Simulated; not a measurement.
The numbers below are computed, except where a source is named.
Task: All-electron atom: the hassium ion Hs2+ in [Rn] 5f14 6d4.75 7s1 7p0.25 (fractional occupations, a model configuration). Level of theory: scalar-relativistic Kohn-Sham, exchange-only LDA, spin-polarised, spherical densities, finite nucleus; open shells are filled with parallel spins first (spin-orbit coupling, left out, can overturn this in heavy ions); Fermi nuclear charge, rms radius 5.97 fm (estimated from 0.836 A^(1/3) + 0.57 fm) (a radial shooting solver on a logarithmic mesh with Libxc functionals). Some entries of the table are withheld. Estimate them.

orbital  occ.  eigenvalue (hartree)  <r^2> (bohr^2)
1s up       1             -6395.007       0.0001600
1s down     1             -6395.007       0.0001600
2s up       1             -1279.250        0.002337
2s down     1             -1279.245        0.002337
2p up       3             -986.3723        0.002341
2p down     3             -986.3674        0.002341
3s up       1             -339.6001         0.01513
3s down     1             -339.5977         0.01513
3p up       3             -261.0043         0.01765
3p down     3             -261.0018         0.01765
3d up       5             -209.3731         0.01498
3d down     5             -209.3694         0.01498
4s up       1             -95.21433         0.06781
4s down     1             -95.20972         0.06781
4p up       3             -69.73495         0.08409
4p down     3             -69.73036         0.08408
4d up       5             -50.08169         0.09065
4d down     5             -50.07647         0.09065
4f up       7             -31.25770         0.08293
4f down     7             -31.25284         0.08292
5s up       1             -24.13017          0.2654
5s down     1             -24.12028          0.2654
5p up       3             -15.72118          0.3520
5p down     3             -15.71156          0.3520
5d up       5              -8.70030          0.4604
5d down     5              -8.68882          0.4595
6s up       1              -4.56716           1.177
6s down     1              -4.51184           1.158
6p up       3              -2.46601           1.876
6p down     3              -2.36177           1.816
5f up       7              -2.27622          0.7622
5f down     7              -2.24847          0.7450
7s up       1              -0.91909           6.771
6d up    4.75              -0.89055           4.077
7s down     0              -0.72940           7.134
6d down     0              -0.72099           3.970
7p up    0.25                   (1)           12.14
7p down     0                   (2)           15.23
7d up       0                   (3)           30.70
7d down     0                   (4)           46.50
6f up       0              -0.17953           32.80
6f down     0              -0.12888           79.47

Result: 
(1) 7p up eigenvalue (hartree): -0.54002
(2) 7p down eigenvalue (hartree): -0.39162
(3) 7d up eigenvalue (hartree): -0.25228
(4) 7d down eigenvalue (hartree): -0.19449

Run time: the calculation behind this took 0.39 s of wall time on one thread (processor not recorded).
